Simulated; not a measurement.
Abridged output of a molecular run:

```
Functional definition: HF
2735 factors; integrals over basis functions are off by at most 1.2e-3 eV
mean field evaluation 1: about -87449.0021 eV, gradient 6.4e1 eV
mean field evaluation 2: about -87450.0004 eV, gradient 6.4e1 eV
mean field evaluation 4: about -87457.9572 eV, gradient 1.2e1 eV
mean field evaluation 8: about -87458.3754 eV, gradient 1.3e0 eV
mean field evaluation 16: about -87458.3824 eV, gradient 2.6e-6 eV
mean field -87458.38236238 eV, -3214.0362703967 hartree, gradient 2.6e-6 eV, S^2 0.000000; 0 other end points of the search recorded, 0 dependent functions left out
19 core orbitals not correlated: weight in the atoms' cores, before any rotation towards them, 1.000 or more for the frozen orbitals, at most 0.000 for the correlated occupied ones
reference -87458.38236238 eV, -3214.0362703967 hartree; 41, 41 occupied and 354, 354 virtual orbitals, 2735 factors
second order -74.46910469 eV of doubles, -0.00000000 eV of singles
cycle   1  -67.97393468 eV  change     6.5e0 eV  update   3.2e-1
cycle   2  -71.13252115 eV  change    -3.2e0 eV  update   1.4e-1
cycle   3  -71.69698944 eV  change   -5.6e-1 eV  update   4.2e-2
cycle   4  -71.62060236 eV  change    7.6e-2 eV  update   1.4e-2
cycle   5  -71.59860531 eV  change    2.2e-2 eV  update   5.5e-3
cycle   6  -71.60278674 eV  change   -4.2e-3 eV  update   2.2e-3
cycle   7  -71.60285527 eV  change   -6.9e-5 eV  update   7.9e-4
cycle   8  -71.60144716 eV  change    1.4e-3 eV  update   3.3e-4
cycle   9  -71.60150778 eV  change   -6.1e-5 eV  update   1.1e-4
cycle  10  -71.60173510 eV  change   -2.3e-4 eV  update   5.0e-5
cycle  11  -71.60158491 eV  change    1.5e-4 eV  update   2.6e-5
cycle  12  -71.60160072 eV  change   -1.6e-5 eV  update   1.2e-5
perturbative correction -4.01556963 eV, -0.1475694621 hartree
Total energy: -87533.99953273 eV, -3216.8151501521 hartree
```

Its atoms:

Cartesian coordinates in Å:
```
O -0.282 -2.949 0.167
C -0.173 -1.813 0.103
Re 0.011 0.110 -0.006
Br 0.258 2.709 -0.154
C 1.833 -0.014 -0.850
O 2.858 -0.065 -1.325
C 0.866 0.229 1.811
O 1.348 0.314 2.830
C -0.826 0.184 -1.834
O -1.295 0.244 -2.862
C -1.793 0.427 0.827
O -2.804 0.623 1.294
```

Problem. Which basis set was used?
A. cc-pV(D+d)Z
B. def2-TZVPPD
C. def2-TZVPP
D. cc-pV(Q+d)Z

Solution. C. It gives 414 functions.

Problem. Write the keys of the input that set method, charge and spin (a neutral closed shell needs none for the last two).

Solution. 
```yaml
correlation: {method: ccsd_t}
```

Wall time of a run on this molecule (12 atoms): CCSD(T)/def2-TZVPP single point, 70 s. It ran on one NVIDIA H100 GPU, with 4 threads of AMD EPYC 7R13. The host and GPU were shared, so the time is rough. The program was a development build.
